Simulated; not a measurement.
Kinetic energies: the exact non-interacting value of the Kohn-Sham orbitals and orbital-free approximations, as 100 (|E| - |E exact|)/|E exact|, negative where the magnitude is too small. Species: Si3+ [Ne] 3s1; Ac2+ [Rn] 7s1. Calculated with a radial shooting solver on a logarithmic mesh with Libxc functionals: non-relativistic Kohn-Sham, r2SCAN, spin-polarised, spherical densities, point nucleus; meta-GGA in the generalised Kohn-Sham scheme. Every spin shell is full or empty, so the densities are truly spherical. Functionals are evaluated on that one density, not self-consistently.

| functional | Si3+ | Ac2+ |
|---|---|---|
| exact (hartree) | 286.874 | 23721.2 |
| Thomas-Fermi | -7.50 | -4.44 |
| von Weizsacker | -36.10 | -65.83 |
| TF + vW | +56.39 | +29.73 |
| TF + vW/9 | -0.40 | -0.64 |
| TF + vW/5 | +5.28 | +2.39 |
| LC94 | +0.24 | +0.05 |
| APBEK | +0.36 | +0.07 |
| Perdew 92 | -0.39 | -0.64 |
| Thakkar | +0.08 | -0.79 |
| Pearson | -1.67 | -0.79 |
| LKT | +32.82 | +15.31 |
| DePristo-Kress | +0.15 | -0.18 |
| Ernzerhof | +0.36 | -0.45 |

Run times: of two timed runs behind this, the shorter took 0.09 s of wall time and the longer 0.23 s, on one thread (processor not recorded).
